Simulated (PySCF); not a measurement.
## A survey of $^{29}$Si NMR shifts

[PySCF 2.14: PBE0/pcSseg-1 with gauge-including orbitals; geometry: GFN2-xTB; a single conformation; isolated molecule; non-relativistic; equivalent nuclei averaged]

Shieldings were converted by a linear fit to measured shifts: $^{29}$Si: δ = 279.94 − 0.822σ (rms 8.9 ppm, 72 shifts, 25.8 ppm with the 6 outliers that the fit left out vs TMS, solution or neat liquid). A few per cent of atoms miss by over 2 rms, more outside the fitted compound classes.

Task: Give the $^{29}$Si shifts of `[SiH3]OCOC(=S)O[SiH3]`, `C/C=N\N([SiH3])CC`, `CC[C@@H]1CC[SiH2]N1`, `F[C@@H]1CC=C1[SiH2]S[SiH3]`, `CNN([SiH3])C1CC1`, `CC[C@H]1C[Si@H](N)C1`.

Result: 
```csv
compound,environment,δ (ppm)
[SiH3:1][O:2][CH2:3][O:4][C:5](=[S:6])[O:7][SiH3:8],"Si8: silicon bonded to O, 3 H",-37.1
[SiH3:1][O:2][CH2:3][O:4][C:5](=[S:6])[O:7][SiH3:8],"Si1: silicon bonded to O, 3 H",-38.6
C/C=N\N([SiH3])CC,"silicon bonded to N, 3 H",-55.8
CC[C@@H]1CC[SiH2]N1,"silicon bonded to C, N, 2 H, in a 5-membered ring",-29.8
[F:1][C@@H:2]1[CH2:3][CH:4]=[C:5]1[SiH2:6][S:7][SiH3:8],"Si6: silicon bonded to C, S, 2 H",-45.0
[F:1][C@@H:2]1[CH2:3][CH:4]=[C:5]1[SiH2:6][S:7][SiH3:8],"Si8: silicon bonded to S, 3 H",-55.1
CNN([SiH3])C1CC1,"silicon bonded to N, 3 H",-53.8
CC[C@H]1C[Si@H](N)C1,"silicon bonded to 2 C, N, H, in a 4-membered ring",-17.7
```

Task: Order these by $^{29}$Si shift, lowest first.
A. CC[C@H]1C[Si@H](N)C1
B. Cn1ccc(O[SiH3])c1
C. CC(=O)/C(=C/O[SiH3])[C@@H](C)Cl
D. C=CN([SiH3])C(C)C

Result: D (-50.3 ppm, silicon bonded to N, 3 H), B (-42.1 ppm, silicon bonded to O, 3 H), C (-33.3 ppm, silicon bonded to O, 3 H), A (-17.7 ppm, silicon bonded to 2 C, N, H, in a 4-membered ring).

Run times: 10 timed runs behind this (PBE0/pcSseg-1 NMR shielding; inputs of 16 to 21 atoms) needed 23 s to 2.8 min of wall time each (median 59 s), on one thread of various AMD EPYC, Arm Neoverse and Intel Xeon processors. The hosts were shared, so the times are rough.
